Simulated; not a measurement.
Results of a calculation; reference values are marked as such.
Q: These are the eigenvalues of the occupied orbitals of an atom or ion with whole-number occupations (hartree). Level of theory: non-relativistic Kohn-Sham, PBE, spin-polarised, spherical densities, point nucleus (a radial shooting solver on a logarithmic mesh with Libxc functionals).

| orbital | eigenvalue |
|---|---|
| 1s up | -5352.922 |
| 1s down | -5352.922 |
| 2s up | -964.9479 |
| 2s down | -964.9380 |
| 2p up | -939.1694 |
| 2p down | -939.1619 |
| 3s up | -260.1162 |
| 3s down | -260.0997 |
| 3p up | -246.9981 |
| 3p down | -246.9827 |
| 3d up | -222.4726 |
| 3d down | -222.4582 |
| 4s up | -74.26690 |
| 4s down | -74.25687 |
| 4p up | -67.83125 |
| 4p down | -67.82056 |
| 4d up | -55.73480 |
| 4d down | -55.72210 |
| 4f up | -38.70062 |
| 4f down | -38.68474 |
| 5s up | -19.60267 |
| 5s down | -19.55870 |
| 5p up | -16.80771 |
| 5p down | -16.76367 |
| 5d up | -11.73701 |
| 5d down | -11.69208 |
| 5f up | -5.28908 |
| 5f down | -5.23863 |
| 6s up | -4.86855 |
| 6s down | -4.76827 |
| 6p up | -3.93824 |
| 6p down | -3.83128 |
| 6d up | -2.44411 |
| 6d down | -2.33229 |

Which element is it, and in what charge state? The configuration may be excited. Open shells, if any, are filled with parallel spins first.

A: Z = 110, darmstadtium, charge +5: Ds5+ in [Rn] 5f13 6d6. The list shows which subshells hold electrons but not how many an open one holds; the 1s level, -5352.9 hartree, gives Z - s = 103.5 by -(Z - s)^2/2, which with screening narrows Z to a few neighbours, and the depths of the outer levels then fix element, charge and occupations together.

Run time: the run behind this took 0.29 s (wall time) on one thread (processor not recorded).
